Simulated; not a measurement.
All-electron atom: the astatine ion At20+ in [Kr] 4d10 4f14 5s2 5p3 (the NIST ground configuration).

All-electron calculation, Dirac Kohn-Sham, BLYP, spin-unpolarised, spherical densities, point nucleus; open shells are shared between the two j in proportion to 2j + 1; speed of light set to 13703.6 atomic units (100 times the physical value, a model run). Program: a radial shooting solver on a logarithmic mesh with Libxc functionals.

Energy parts (hartree):
total: -21125.0483
kinetic: 21121.9104
electron-nucleus: -49111.3473
Hartree: 7232.0697
exchange-correlation: -367.6811

Orbitals (lengths in bohr, moments of r in powers of bohr; <r^-3> diverges for s and p1/2):
orbital  occ.  eigenvalue (hartree)  <r^-3>  small-component weight
1s1/2       2             -3146.869       -                9.49e-06
2s1/2       2             -549.1240       -                2.12e-06
2p1/2       2             -530.2685       -                2.13e-06
2p3/2       4             -530.2612   21970                2.13e-06
3s1/2       2             -145.7138       -                7.24e-07
3p1/2       2             -136.6606       -                7.20e-07
3p3/2       4             -136.6590    4883                7.20e-07
3d3/2       4             -119.7692   880.0                7.12e-07
3d5/2       6             -119.7688   880.0                7.12e-07
4s1/2       2             -46.04815       -                2.51e-07
4p1/2       2             -41.99620       -                2.43e-07
4p3/2       4             -41.99579    1218                2.43e-07
4d3/2       4             -34.48911   198.9                2.25e-07
4d5/2       6             -34.48901   198.8                2.25e-07
4f5/2       6             -24.21753   48.41                1.93e-07
4f7/2       8             -24.21750   48.41                1.93e-07
5s1/2       2             -20.09371       -                8.92e-08
5p1/2       1             -18.47807       -                8.40e-08
5p3/2       2             -18.47796   333.8                8.40e-08
5d3/2       0             -15.60753   50.80                7.36e-08
5d5/2       0             -15.60750   50.80                7.36e-08
6s1/2       0             -11.46037       -                4.34e-08

The highest occupied level is 5p3/2 at -502.81 eV. The density falls to 0.001 e/bohr^3 at r = 1.77 bohr.

The run behind this took 0.21 s of wall time on one thread of Arm Neoverse N1. The host was shared with other jobs, which can slow a run.
